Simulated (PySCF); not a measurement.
## Rn: ionisation energy

Rn [Rn] (1S) → Rn⁺ [Xe] 4f14 5d10 6s2 6p5 (2P), as a difference of total energies. Calculation: PySCF 2.14, in aug-cc-pwCVTZ-DK3 with one added diffuse shell each of s, d, f type (12s10p9d6f1g, 138 functions); scalar relativity by spin-free X2C-1e. The calculations carry no spin-orbit coupling.

```tsv
method	ionisation energy (eV)
UHF	10.747
TPSSh	11.647
r2SCANh	11.671
```

The reference lies between the lowest fine-structure levels, while these numbers refer to the centres of the terms.

For comparison: 10.748 eV (measured; NIST Atomic Spectra Database, ionization energies).
